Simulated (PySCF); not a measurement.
SMILES F[Si]([SiH2]B(C)C)(F)F (GFN2-xTB optimised geometry):

```
16

Si    -0.653    -0.785     0.000
F      0.946    -0.785     0.000
F     -0.962    -1.157    -1.519
F     -0.946     0.785     0.000
Si    -1.575    -1.949     1.742
B     -0.634    -1.419     3.391
C     -1.116    -0.152     4.192
C      0.651    -2.195     3.859
H     -3.025    -1.660     1.704
H     -1.500    -3.379     1.375
H     -1.998    -0.423     4.776
H     -0.385     0.243     4.894
H     -1.438     0.663     3.544
H      0.934    -2.019     4.895
H      1.486    -1.842     3.248
H      0.603    -3.271     3.697
```

Level of theory: B3LYP/def2-TZVP run with PySCF.

What are the frontier orbital energies and the dipole moment?

HOMO-2 -9.44 eV, HOMO-1 -9.22 eV, HOMO -8.30 eV, LUMO -2.38 eV, LUMO+1 -0.64 eV; dipole moment 4.19 D.

On the same geometry PBE/def2-TZVP in PySCF 2.14.0 gives HOMO-2 -8.28 eV, HOMO-1 -8.03 eV, HOMO -7.25 eV, LUMO -3.11 eV, LUMO+1 -1.30 eV; dipole moment 4.01 D.

Meta-Löwdin charges at B3LYP/def2-TZVP: Si1 1.45, F2 -0.50, F3 -0.49, F4 -0.50, Si5 0.20, B6 0.09, C7 -0.44, C8 -0.45, H9 -0.07, H10 -0.07, H11 0.14, H12 0.12, H13 0.13, H14 0.12, H15 0.15, H16 0.12.
